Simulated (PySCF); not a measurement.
Molecule: `InChI=1S/C3H8GeO2/c1-3(5)2-6-4/h2H2,1,4H3`.

Bonds (- single, = double, # triple, : aromatic): C1-C2 1.502 Å, C2=O3 1.211 Å, C2-C4 1.512 Å, C4-O5 1.371 Å, O5-Ge6 1.806 Å. C1 carries H7, H8, H9; C4 carries H10, H11; Ge6 carries H12, H13, H14.

Geometry PBE0-D3(BJ)/def2-SVP throughout; GIAO in PySCF 2.14, gas phase, one conformer, non-relativistic; equivalent atoms averaged; functional PBE0.

(1) How do the absolute shieldings σ depend on the basis set? (ppm; last column core-seconds on shared hosts with different chips, so compare them loosely)

(2) Which nucleus moves most, in ppm?

(3) Taking the largest basis, def2-TZVP (251 functions), as the yardstick, rank the others by their worst heavy-atom deviation.

Results:

(1) 
| basis set | functions | C2 | C4 | C1 | O3 | O5 | Ge6 | H10/H11 | H12/H13/H14 | H7/H8/H9 | core-s |
| --- | --- | --- | --- | --- | --- | --- | --- | --- | --- | --- | --- |
| STO-3G | 51 | 89.5 | 181.1 | 208.9 | -204.7 | 456.4 | 2069.5 | 29.96 | 30.35 | 30.60 | 4.7 |
| 6-31G | 88 | -8.2 | 132.0 | 173.8 | -269.0 | 348.6 | 1714.0 | 28.04 | 26.94 | 30.46 | 9.1 |
| 6-31G* | 118 | -6.8 | 127.2 | 170.8 | -232.0 | 340.5 | 1578.6 | 27.69 | 26.41 | 30.11 | 13 |
| cc-pVDZ | 137 | -11.6 | 129.1 | 172.6 | -240.5 | 344.3 | 1608.3 | 26.95 | 26.03 | 29.43 | 16 |
| def2-SVP | 142 | -14.5 | 127.1 | 170.5 | -245.6 | 347.0 | 1533.5 | 27.10 | 26.07 | 29.47 | 16 |
| pcSseg-1 | 166 | -32.1 | 112.8 | 159.0 | -292.4 | 346.1 | 1404.8 | 26.85 | 25.98 | 29.21 | 18 |
| def2-TZVP | 251 | -31.2 | 114.3 | 161.7 | -274.8 | 337.3 | 1441.8 | 27.01 | 25.93 | 29.49 | 38 |

(2) Ge6 (germanium bonded to O, 3 H): from 1404.8 ppm with pcSseg-1 to 2069.5 ppm with STO-3G. The smallest spread is 1.39 ppm, at H7/H8/H9. Proton shifts span only some 12 ppm, so a few tenths of a ppm matter as much there as several ppm in carbon.

(3) pcSseg-1 37.0 ppm (166 functions), def2-SVP 91.7 ppm (142 functions), 6-31G* 136.8 ppm (118 functions), cc-pVDZ 166.5 ppm (137 functions), 6-31G 272.2 ppm (88 functions), STO-3G 627.7 ppm (51 functions).

Relativistic effects, spin–orbit coupling among them, are left out; they matter for Ge and for the light atoms bonded to it.

A small basis that lands close on one nucleus may do so by chance; judge by the trend and by all nuclei.
